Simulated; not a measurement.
The numbers below are computed, except where a source is named.
Species: the actinium ion Ac74+. Configuration: [Ne] 3s2 3p2 4f1 (not the ground configuration).

Level of theory: Dirac Kohn-Sham, HCTH/407, spin-unpolarised, spherical densities, finite nucleus; open shells fill j = l - 1/2 first; Fermi nuclear charge, rms radius 5.6697 fm (a radial shooting solver on a logarithmic mesh with Libxc functionals).

Energy parts (Ry):
total: -37198.3121
kinetic: 47112.6929
electron-nucleus: -86915.4043
Hartree: 3016.0876
exchange-correlation: -411.6883

Orbitals (lengths in bohr, moments of r in powers of bohr; <r^-3> diverges for s and p1/2; r(max) is where P^2 peaks):
orbital,occ.,eigenvalue (Ry),r(max),<r^-3>,<r>,<1/r>
1s1/2,2,-8349.432,0.008620,-,0.01433,115.6
2s1/2,2,-1929.972,0.05078,-,0.05881,29.37
2p1/2,2,-1884.989,0.03648,-,0.04775,29.28
2p3/2,4,-1640.396,0.04488,32220,0.05724,22.20
3s1/2,2,-775.5279,0.1375,-,0.1440,11.60
3p1/2,2,-758.8343,0.1267,-,0.1342,11.51
3p3/2,0,-692.6470,0.1414,9482,0.1484,9.565
3d3/2,0,-671.6774,0.1070,1739,0.1262,9.419
3d5/2,0,-656.8292,0.1110,1365,0.1305,9.010
4s1/2,0,-410.6893,0.2742,-,0.2707,6.024
4p1/2,0,-403.5519,0.2655,-,0.2622,5.988
4p3/2,0,-377.3336,0.2868,3876,0.2817,5.208
4f5/2,1,-356.3874,0.2036,187.2,0.2304,4.915
4f7/2,0,-353.8456,0.2061,176.1,0.2331,4.845
5f5/2,0,-226.9054,0.4256,95.87,0.4088,3.112
5f7/2,0,-225.6166,0.4288,89.68,0.4118,3.077

The highest occupied level is 4f5/2 at -4848.9 eV. The configuration is held as typed, so some empty levels lie below it. Summed over all electrons, <r^2> = 0.1796 bohr^2, which gives a Langevin (diamagnetic) susceptibility term of -0.142 x 10^-6 cm^3/mol. The density falls to 0.001 e/bohr^3 at r = 0.62 bohr.

Cost: the run behind this needed 0.09 s (wall time) on one thread (processor not recorded).
